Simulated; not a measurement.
The numbers below are computed, except where a source is named.
Species: Md CI. Configuration: 1s1. Code: a radial shooting solver on a logarithmic mesh with Libxc functionals. Model: scalar-relativistic Kohn-Sham, r2SCAN, spin-polarised, spherical densities, finite nucleus; open shells are filled with parallel spins first (spin-orbit coupling, left out, can overturn this in heavy ions); meta-GGA in the generalised Kohn-Sham scheme; Fermi nuclear charge, rms radius 5.89 fm (estimated from 0.836 A^(1/3) + 0.57 fm).

Normalised radial functions P(r) = r R(r), r in bohr:

```
   r/bohr * 1s up (the largest magnitude, 8.06, reaches the edge; | marks zero)
 0.000534 |                 *
0.0006167 |                   *
0.0007122 |                     *
0.0008291 |                       *
0.0009576 |                         *
 0.001106 |                           *
 0.001277 |                              *
 0.001475 |                                *
 0.001703 |                                   *
 0.001983 |                                      *
  0.00229 |                                        *
 0.002645 |                                           *
 0.003055 |                                              *
 0.003528 |                                                *
 0.004074 |                                                  *
 0.004705 |                                                    *
 0.005477 |                                                     *
 0.006326 |                                                      *
 0.007306 |                                                      *
 0.008437 |                                                     *
 0.009744 |                                                   *
  0.01125 |                                                *
   0.0131 |                                            *
  0.01513 |                                        *
  0.01747 |                                   *
  0.02018 |                             *
   0.0233 |                       *
  0.02691 |                 *
  0.03133 |            *
  0.03618 |        *
  0.04179 |     *
  0.04826 |  *
```

1s up: eigenvalue -164441 eV, 0 radial nodes, <r> = 0.0117 bohr, 90 % of the charge inside 0.0219 bohr.

Cost: the calculation behind this needed 0.04 s on one thread (processor not recorded).
